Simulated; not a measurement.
In2+, 47 electrons, occupied as [Kr] 4d10 5s(up 0.625, down 0.375) (fractional occupations, a model configuration).

Calculated with a radial shooting solver on a logarithmic mesh with Libxc functionals: scalar-relativistic Kohn-Sham, PBE, spin-polarised, spherical densities, point nucleus.

Energy parts (hartree):
total: -5880.73261
kinetic: 6129.65417
electron-nucleus: -14188.46230
Hartree: 2337.13400
exchange-correlation: -159.05848

Orbitals (lengths in bohr, moments of r in powers of bohr):
1s up: occ. 1; eigenvalue (hartree) -1020.625; <r> 0.02971
1s down: occ. 1; eigenvalue (hartree) -1020.624; <r> 0.02971
2s up: occ. 1; eigenvalue (hartree) -153.3801; <r> 0.1285
2s down: occ. 1; eigenvalue (hartree) -153.3800; <r> 0.1285
2p up: occ. 3; eigenvalue (hartree) -137.7324; <r> 0.1122
2p down: occ. 3; eigenvalue (hartree) -137.7323; <r> 0.1122
3s up: occ. 1; eigenvalue (hartree) -29.64289; <r> 0.3486
3s down: occ. 1; eigenvalue (hartree) -29.64261; <r> 0.3486
3p up: occ. 3; eigenvalue (hartree) -24.51883; <r> 0.3471
3p down: occ. 3; eigenvalue (hartree) -24.51854; <r> 0.3471
3d up: occ. 5; eigenvalue (hartree) -16.56505; <r> 0.3243
3d down: occ. 5; eigenvalue (hartree) -16.56482; <r> 0.3243
4s up: occ. 1; eigenvalue (hartree) -5.06131; <r> 0.8481
4s down: occ. 1; eigenvalue (hartree) -5.06073; <r> 0.8480
4p up: occ. 3; eigenvalue (hartree) -3.53537; <r> 0.9216
4p down: occ. 3; eigenvalue (hartree) -3.53453; <r> 0.9213
4d up: occ. 5; eigenvalue (hartree) -1.34370; <r> 1.166
4d down: occ. 5; eigenvalue (hartree) -1.34109; <r> 1.164
5s up: occ. 0.625; eigenvalue (hartree) -0.87452; <r> 2.340
5s down: occ. 0.375; eigenvalue (hartree) -0.86522; <r> 2.342

The highest occupied level is 5s down at -23.544 eV. The density falls to 0.001 e/bohr^3 at r = 3.56 bohr. Spin moment in Bohr magnetons: 0.25.

Run time: the calculation behind this took 0.16 s of wall time on one thread (processor not recorded).
